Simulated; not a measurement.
Results of a calculation; reference values are marked as such.
Cm XX, configuration [Xe] 4f14 5d9. Code: a radial shooting solver on a logarithmic mesh with Libxc functionals. Model: scalar-relativistic Kohn-Sham, PBE, spin-unpolarised, spherical densities, point nucleus.

Unscreened Slater integrals over Kohn-Sham orbitals (hartree). Empty in this configuration: 6s.

integral      value
F0(5d,5d)    1.2021
F2(5d,5d)   0.64165
F4(5d,5d)   0.44229
F0(5d,5p)    1.2636
F2(5d,5p)   0.66927
G1(5d,5p)   0.83995
G3(5d,5p)   0.53445
F0(5d,5s)    1.3160
G2(5d,5s)   0.59799
F0(5d,4f)    1.5067
F2(5d,4f)   0.43509
F4(5d,4f)   0.21675
G1(5d,4f)   0.12382
G3(5d,4f)   0.13208
G5(5d,4f)   0.11130
F0(5d,6s)   0.93009
G2(5d,6s)   0.16190
F0(5p,5p)    1.3395
F2(5p,5p)   0.72424
F0(5p,5s)    1.4063
G1(5p,5s)   0.92890
F0(5p,4f)    1.6435
F2(5p,4f)   0.52489
G2(5p,4f)   0.15968
G4(5p,4f)   0.14854
F0(5p,6s)   0.95340
G1(5p,6s)   0.10099
F0(5s,5s)    1.4899
F0(5s,4f)    1.7918
G3(5s,4f)   0.20782
F0(5s,6s)   0.97401
G0(5s,6s)  0.063607
F0(4f,4f)    2.7903
F2(4f,4f)    1.4495
F4(4f,4f)   0.93856
F6(4f,4f)   0.68427
F0(4f,6s)    1.0609
G3(4f,6s)  0.049148
F0(6s,6s)   0.81231

Derived for the open shells (J is the average intra-shell exchange parameter used in DFT+U). 5d: Racah B = F2/49 - 5 F4/441 = 0.008080 hartree, C = 35 F4/441 = 0.03510 hartree, C/B = 4.34, F4/F2 = 0.689, J = (F2 + F4)/14 = 0.07742 hartree.

Cost: the run behind this took 0.21 s of wall time on one thread (processor not recorded).
